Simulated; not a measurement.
The gradient vanishes at this geometry of SbFCl2.

```xyz
4

Sb    -0.6083     0.0000     0.1198
F     -0.5231     0.0000     2.0870
Cl    -0.5624     0.0000    -2.3418
Cl     1.6938     0.0000     0.1350
```
Charge 0, spin multiplicity 1.

Q: Minimum or saddle, according to PBE0/def2-TZVP with def2 ECPs, restricted as run?

A: First-order saddle, 165i cm⁻¹. Harmonic wavenumbers (cm⁻¹): 165i, 126, 191, 298, 391, 540. The lowest imaginary mode moves mainly F2. Stepping along it and relaxing lowers the energy by 36.6 kcal/mol: the bonds are kept, in a shape that is pyramidal, angles summing to 290° (that point against this one: Cl–Sb 2.33 against 2.30/2.46 Å; F–Sb 1.90 against 1.97 Å; corresponding bond angles differing by up to 81°), and the point group is then Cs (minimum).
